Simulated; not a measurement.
Neutral flerovium, configuration [Rn] 5f14 6d9 7s2 7p2 7d1 (a chosen configuration; the ground configuration is not known).

All-electron calculation, Dirac Kohn-Sham, PBEsol, spin-unpolarised, spherical densities, point nucleus; open shells fill j = l - 1/2 first. Program: a radial shooting solver on a logarithmic mesh with Libxc functionals.

Energy parts (eV):
| part | energy |
|---|---|
| total | -1359192.78 |
| kinetic | 2047149.24 |
| electron-nucleus | -3865765.57 |
| Hartree | 479069.62 |
| exchange-correlation | -19646.06 |

Orbitals (lengths in bohr, moments of r in powers of bohr; <r^-3> diverges for s and p1/2; r(max) is where P^2 peaks):
| orbital | occ. | eigenvalue (eV) | <1/r> | <r^-3> | <r^4> | r(max) |
|---|---|---|---|---|---|---|
| 1s1/2 | 2 | -202917.7 | 203.4 | - | 5.376e-08 | 0.004912 |
| 2s1/2 | 2 | -41632.71 | 54.75 | - | 6.365e-06 | 0.03309 |
| 2p1/2 | 2 | -40311.34 | 54.21 | - | 3.334e-06 | 0.02136 |
| 2p3/2 | 4 | -28210.50 | 29.37 | 79380 | 0.00001082 | 0.03386 |
| 3s1/2 | 2 | -11195.08 | 18.85 | - | 0.0002325 | 0.09593 |
| 3p1/2 | 2 | -10618.70 | 18.62 | - | 0.0001890 | 0.08738 |
| 3p3/2 | 4 | -7680.507 | 12.00 | 21770 | 0.0004408 | 0.1115 |
| 3d3/2 | 4 | -6894.565 | 11.90 | 3950 | 0.0002639 | 0.08414 |
| 3d5/2 | 6 | -6409.243 | 10.98 | 2584 | 0.0003249 | 0.08992 |
| 4s1/2 | 2 | -3230.499 | 7.926 | - | 0.004374 | 0.2130 |
| 4p1/2 | 2 | -2960.727 | 7.761 | - | 0.004243 | 0.2079 |
| 4p3/2 | 4 | -2118.530 | 5.519 | 6435 | 0.008758 | 0.2519 |
| 4d3/2 | 4 | -1734.875 | 5.353 | 1147 | 0.008232 | 0.2379 |
| 4d5/2 | 6 | -1603.003 | 5.024 | 721.7 | 0.009746 | 0.2489 |
| 4f5/2 | 6 | -1100.056 | 4.814 | 197.6 | 0.007854 | 0.2028 |
| 4f7/2 | 8 | -1061.030 | 4.692 | 178.2 | 0.008493 | 0.2075 |
| 5s1/2 | 2 | -859.0966 | 3.643 | - | 0.06257 | 0.4235 |
| 5p1/2 | 2 | -740.3167 | 3.508 | - | 0.06864 | 0.4280 |
| 5p3/2 | 4 | -495.7581 | 2.642 | 1861 | 0.1401 | 0.5102 |
| 5d3/2 | 4 | -333.2930 | 2.442 | 301.5 | 0.1822 | 0.5257 |
| 5d5/2 | 6 | -299.4884 | 2.306 | 185.6 | 0.2174 | 0.5482 |
| 6s1/2 | 2 | -169.1440 | 1.628 | - | 1.036 | 0.8331 |
| 6p1/2 | 2 | -125.9372 | 1.505 | - | 1.370 | 0.8740 |
| 5f5/2 | 6 | -106.7873 | 1.948 | 38.56 | 0.4345 | 0.5843 |
| 5f7/2 | 8 | -99.4193 | 1.897 | 34.17 | 0.4788 | 0.5965 |
| 6p3/2 | 4 | -72.5236 | 1.136 | 380.7 | 3.305 | 1.066 |
| 6d3/2 | 4 | -24.7770 | 0.8880 | 41.59 | 9.705 | 1.251 |
| 6d5/2 | 5 | -20.2987 | 0.8236 | 23.91 | 13.08 | 1.325 |
| 7s1/2 | 2 | -19.9706 | 0.6197 | - | 36.35 | 1.857 |
| 7p1/2 | 2 | -10.4519 | 0.5092 | - | 82.70 | 2.143 |
| 7p3/2 | 0 | -5.1761 | 0.3625 | 32.41 | 321.9 | 2.847 |
| 7d3/2 | 1 | -0.7017 | 0.1247 | 0.2824 | 18850 | 8.646 |
| 7d5/2 | 0 | -0.6714 | 0.1192 | 0.1665 | 20880 | 8.969 |

The highest occupied level is 7d3/2 at -0.702 eV. The configuration is held as typed, so some empty levels lie below it. The density falls to 0.001 e/bohr^3 at r = 4.27 bohr. Summed over all electrons, <r^2> = 181.5 bohr^2, which gives a Langevin (diamagnetic) susceptibility term of -144 x 10^-6 cm^3/mol.

Time and hardware: the run behind this took 0.32 s of wall time on one thread of Intel Xeon Platinum 8375C. The host was shared, so the time is rough.
